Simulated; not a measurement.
The same path of C2H3BO (7 atoms, charge 0, multiplicity 1) was run twice with different band settings. The coordinate that changes most is the dihedral H5–O1–C2–B3.

The calculation used RKS PBE0-D4/6-31G.

Relaxed end points:

```xyz
7
Properties=species:S:1:pos:R:3
O -1.179 1.386 -0.430
C -0.291 0.831 0.423
B 0.410 -0.427 0.209
C 1.023 -1.586 -0.041
H -1.309 0.841 -1.232
H -0.179 1.471 1.295
H 1.524 -2.516 -0.224
```

```xyz
7
Properties=species:S:1:pos:R:3
O -1.193 1.012 -0.857
C -0.341 0.635 0.127
B 0.439 -0.588 0.079
C 1.209 -1.678 0.164
H -1.650 1.857 -0.689
H -0.279 1.323 0.974
H 1.815 -2.561 0.203
```

Common settings: spring 5.0 eV/Å²; optimiser quadratic models (default); start path IDPP; force threshold 0.05 eV/Å; iteration limit 60; end points relaxed.

| run | movable images | climbing image |
| --- | --- | --- |
| 1 | 5 | yes |
| 2 | 4 | no |

**Question.** What does each run give, and how far can it be trusted?

**Answer.** Run 1: converged after 7 iterations, highest image 0.704 eV above the first end. A vibrational analysis at the climbing image gives one clearly imaginary mode, 765i cm⁻¹: a first-order saddle point.
Run 2: converged after 7 iterations, highest image 0.628 eV above the first end. No image climbed, so the highest image needn't sit at the top of the path.
Limits of this set-up: no polarisation functions.

Wall time of the runs: PBE0-D4/6-31G relaxation (2 runs, 7 atoms), 22 to 24 s each; PBE0-D4/6-31G vibrational analysis, 40 s; PBE0-D4/6-31G path search (2 runs, 7 atoms), 41 to 51 s each. They ran on one thread of Arm Neoverse V1. The times give a sense of scale, and aren't a controlled comparison. The hosts were shared, so the times are rough. The program was a development build.
